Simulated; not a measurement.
A set of 12 reactions (redistribution), with CCSD(T)/CBS values in kJ/mol:

```csv
reaction,ΔE
`N[AsH][SiH3]` + `CN[SiH](O)O` → `CN[AsH]N` + `O[SiH](O)[SiH3]`,126.8
`[NH2][Nb]([NH2])([OH])=[S]` + `FB[SiH2]Cl` → `[NH2][Nb]([OH])([F])=[S]` + `NB[SiH2]Cl`,-100.6
`C[O][In]([CH3])[SH]` + `F[SiH](F)Cl` → `C[O][In]([CH3])[Cl]` + `F[SiH](F)S`,6.9
`CB[SiH2]Cl` + `N[SiH2]N[SiH2]O` → `N[SiH2]N[SiH2]Cl` + `CB[SiH2]O`,10.5
`C[CH2][Ga]([Cl])[Cl]` + `[NH2][Sn][SH]` → `[SH][Ga]([Cl])[Cl]` + `C[CH2][Sn][NH2]`,50.3
`O[SiH]([SiH3])S` + `N[SiH](N)S` → `N[SiH]([SiH3])S` + `N[SiH](O)S`,0.9
`CC[N](C)[Zr]([OH])([F])[O]C` + `[NH2][AlH2]` → `C[O][Zr]([NH2])([OH])[F]` + `CC[N](C)[AlH2]`,17.7
`C[O][In]([CH3])[SH]` + `[NH2][W](=[S])(=[S])[Cl]` → `[CH3][In]([SH])[Cl]` + `C[O][W]([NH2])(=[S])=[S]`,-73.8
`[SH][SnH2][SH]` + `C[SiH2][SiH](Cl)Cl` → `C[SiH2][SnH2][SH]` + `S[SiH](Cl)Cl`,-25.4
`O=C([SiH3])[SeH]` + `C[C](=O)[GeH2][F]` → `O=[C]([SiH3])[GeH2][F]` + `CC(=O)[SeH]`,14.0
`[CH3][Al]([NH2])[SH]` + `[NH2][In]([Cl])[O][SiH3]` → `[CH3][Al]([NH2])[NH2]` + `[SiH3][O][In]([SH])[Cl]`,-47.6
`[SH][Ti]([Cl])([Cl])[Cl]` + `N[SiH2]I` → `[Cl][Ti]([Cl])([Cl])[I]` + `N[SiH2]S`,-15.7
```

Gas-phase electronic energies from the program, PBE0-D4/def2-TZVP geometries. CCSD(T)/CBS adds triple-zeta CCSD(T) − MP2 to the extrapolated MP2 energy (def2 sets, frozen cores). This one scheme is used for every species. Functionals use def2-TZVPP. Elements past krypton have def2 core potentials. For As, Ga, Ge, I, In, Nb, Se, Sn, Ti, W, Zr outer-core shells are correlated without core-valence functions, which leaves a few kJ/mol of doubt a bond. Scalar relativity is left out up to krypton. One conformer a species, not always the lowest.

Task: Give the mean, mean absolute and largest difference (level minus CCSD(T)/CBS, kJ/mol) for: PBE-D4, ωB97X-V, ωB97M-V, B2PLYP, PBE, r2SCAN, PBE0, MP2/def2-TZVPP, CCSD/def2-TZVPP, CCSD(T)/def2-TZVPP, HF/def2-QZVPP, HF/CBS(def2), MP2/CBS(def2), CCSD/CBS(def2). (Best estimate.)

Result: The calculation gave: 
| level | mean | mean absolute | largest |
| --- | --- | --- | --- |
| PBE-D4 | -2.3 | 4.3 | -15.3 |
| ωB97X-V | -2.7 | 4.1 | -13.4 |
| ωB97M-V | -2.2 | 3.6 | -10.9 |
| B2PLYP | -1.9 | 2.2 | -5.5 |
| PBE | -2.5 | 5.0 | -16.7 |
| r2SCAN | -2.1 | 3.2 | -11.3 |
| PBE0 | -2.5 | 3.8 | -9.5 |
| MP2/def2-TZVPP | 0.1 | 3.8 | 11.6 |
| CCSD/def2-TZVPP | -1.3 | 2.3 | -8.3 |
| CCSD(T)/def2-TZVPP | -1.2 | 2.0 | -9.0 |
| HF/def2-QZVPP | -3.1 | 8.1 | -30.6 |
| HF/CBS(def2) | -3.0 | 8.1 | -30.4 |
| MP2/CBS(def2) | 1.3 | 3.7 | 14.8 |
| CCSD/CBS(def2) | -0.1 | 1.8 | -4.8 |

The largest T1 diagnostic in the set is 0.026, for `[SH][Ti]([Cl])([Cl])[Cl]` (customary mark 0.02).

CCSD(T)/CBS is a level of theory with its own doubt, and the functionals carry their triple-zeta basis error, so these figures describe this set and don't rank the functionals.

Wall times of runs on species here (5 to 21 atoms): PBE-D4/def2-TZVPP single point (47 runs), 1.6 to 7 s each on 2 to 8 threads, plus one NVIDIA H100 GPU for 3 of the runs; B97M-V/def2-TZVPP single point (38 runs), 4.9 to 17 s each on 2 to 8 threads, plus one NVIDIA H100 GPU for 2 of the runs; CCSD(T)/def2-QZVPP single point (3 runs), 14 to 77 s each on 2 threads, plus one NVIDIA H100 GPU for 2 of the runs; PBE0-D4/def2-TZVP vibrational analysis (37 runs), 46 s to 3.9 min each on 2 to 8 threads, plus one NVIDIA H100 GPU for 2 of the runs. They ran on various AMD EPYC, Arm Neoverse and Intel Xeon processors (where recorded). Some hosts and some GPUs were shared with other jobs. The program was a development build.
